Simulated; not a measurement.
Results of a calculation; reference values are marked as such.
Species: Fr II. Configuration: [Rn].

Code: a radial shooting solver on a logarithmic mesh with Libxc functionals. Model: scalar-relativistic Kohn-Sham, PBE, spin-polarised, spherical densities, finite nucleus; Fermi nuclear charge, rms radius 5.6951 fm.

Energy parts (eV):
total: -659828.56
kinetic: 758984.03
electron-nucleus: -1656372.59
Hartree: 249196.45
exchange-correlation: -11636.46

Orbitals (lengths in bohr, moments of r in powers of bohr):
| orbital | occ. | eigenvalue (eV) | <r^4> | <1/r> | <r> |
|---|---|---|---|---|---|
| 1s | 2 | -101314.1 | 2.625e-07 | 111.3 | 0.01480 |
| 2s | 2 | -18540.73 | 0.00003691 | 26.21 | 0.06222 |
| 2p | 6 | -15681.35 | 0.00003194 | 22.50 | 0.05719 |
| 3s | 2 | -4577.704 | 0.001310 | 9.697 | 0.1605 |
| 3p | 6 | -3771.363 | 0.001506 | 8.639 | 0.1635 |
| 3d | 10 | -3009.222 | 0.001158 | 8.065 | 0.1484 |
| 4s | 2 | -1111.497 | 0.02746 | 4.207 | 0.3502 |
| 4p | 6 | -847.4365 | 0.03737 | 3.747 | 0.3751 |
| 4d | 10 | -560.7334 | 0.04835 | 3.380 | 0.3914 |
| 4f | 14 | -249.5246 | 0.06421 | 3.019 | 0.3971 |
| 5s | 2 | -226.8456 | 0.5596 | 1.840 | 0.7500 |
| 5p | 6 | -148.8712 | 0.9428 | 1.588 | 0.8475 |
| 5d | 10 | -62.9352 | 2.341 | 1.272 | 1.034 |
| 6s | 2 | -33.6984 | 17.76 | 0.7376 | 1.761 |
| 6p | 6 | -17.4178 | 49.50 | 0.5705 | 2.236 |
| 7s | 0 | -5.9375 | 863.9 | 0.2684 | 4.649 |

The highest occupied level is 6p at -17.418 eV. Summed over all electrons, <r^2> = 65.36 bohr^2, which gives a Langevin (diamagnetic) susceptibility term of -51.8 x 10^-6 cm^3/mol.

The calculation behind this took 10 s on one thread (processor not recorded).
